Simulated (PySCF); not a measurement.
Structure problem from calculated spectra and properties.

Elements present: C, H, N, O and Si. Monoisotopic mass: 169.0379 u.

* 13C NMR: chemical shifts (computed TMS as zero) by class: 150.8 (1 C), 135.2 (2 C), 122.4 (1 C), 117.8 (2 C) ppm [GIAO PBE0/pcSseg-1]
* 1H NMR: chemical shifts (computed TMS as zero) by class: 7.44 (2 H), 6.95 (1 H), 6.63 (2 H), 5.57 (2 H), 5.22 (3 H), 3.28 (1 H) ppm [GIAO PBE0/pcSseg-1]
* Dipole: 1.26 D [PBE0/pcSseg-1]
* NMR, other nuclei: isotropic shieldings of nuclei other than C and H, by class: 186 (1 N), 324 (1 O), 385 (1 Si), 391 (1 Si) ppm [GIAO PBE0/pcSseg-1]
* Rotational structure: rotational constants A, B, C: 4.079, 0.362, 0.335 GHz [GFN2-xTB]

Gas-phase values; electronic properties from PySCF, density fitting. Levels stand in brackets. Geometry: GFN2-xTB, one conformer, isolated molecule. Each NMR value is the plain mean over a class of atoms that symmetry, rotation or inversion makes alike.

Question: Which formula fits the mass and the elements?

Answer: C6H11NOSi2 (calculated 169.0379). No other formula that holds each of these elements comes within 0.0003 u with a fitting electron parity and a possible valence count.

Question: Give a SMILES that accounts for the data.

Answer: Numbering: `[SiH3:1][O:2][SiH2:3][NH:4][c:5]1[cH:6][cH:7][cH:8][cH:9][cH:10]1`. Its formula, C6H11NOSi2, gives 4 degrees of unsaturation: 1 ring and 3 π bonds in the structure found (Kekulé form). 6 carbons fall into 4 classes; from least to most shielded: aromatic carbon bearing nitrogen [C5] (150.8 ppm), aromatic CH carbon [C7/C9] (135.2 ppm, 2 C), aromatic CH carbon [C8] (122.4 ppm), aromatic CH carbon [C6/C10] (117.8 ppm, 2 C, up to 4.8 ppm apart in this geometry). Hydrogen classes from least to most shielded: 2 H on the meta carbons, C7/C9 (7.44 ppm), 1 H on the para carbon, C8 (6.95 ppm), 2 H on the ortho carbons, C6/C10 (6.63 ppm), 2 H on an oxygen-bound silicon, Si3 (5.57 ppm), 3 H on an oxygen-bound silicon, Si1 (5.22 ppm), 1 H on a silicon-bound nitrogen, N4 (3.28 ppm). The other shieldings belong to: 186 ppm, silicon-bound nitrogen [N4]; 324 ppm, siloxane oxygen [O2]; 385 ppm, oxygen-bound silicon [Si3]; 391 ppm, oxygen-bound silicon [Si1]. The optimised geometry has point group Cs and is an asymmetric top. Structure: `c1ccc(cc1)N[SiH2]O[SiH3]`. Computed isomers that give other values at the same levels: `[SiH3]N[SiH2]Oc1ccccc1` (13C chemical shifts (computed TMS as zero) by class: 161.5 (1 C), 135.2 (2 C), 126.3 (1 C), 122.5 (2 C) ppm); `N#C[Si@@H]1C[C@@H](C[SiH3])C=CO1` (13C chemical shifts (computed TMS as zero) by class: 147.6 (1 C), 125.1 (1 C), 120.2 (1 C), 30.2 (1 C), 22.2 (1 C), 18.4 (1 C) ppm); `C#CC#C[Si@@H](OCC)[SiH2]N` (13C chemical shifts (computed TMS as zero) by class: 101.9 (1 C), 85.3 (1 C), 75.9 (1 C), 74.0 (1 C), 64.3 (1 C), 20.7 (1 C) ppm). The assignments are read from this structure; whether some other isomer fits the data as well wasn't checked.

The values belong to the conformer `[SiH3:1][O:2][SiH2:3][NH:4][c:5]1[cH:6][cH:7][cH:8][cH:9][cH:10]1`: Si1–O2–Si3–N4 180°, O2–Si3–N4–C5 180°, Si3–N4–C5–C6 180°.

Timing: 4 timed runs behind this (PBE0/pcSseg-1 NMR shielding; inputs of 21 atoms) needed 65 s to 2.2 min of wall time each, on one thread of various Arm Neoverse and Intel Xeon processors. The hosts were shared with other jobs, which can slow a run.
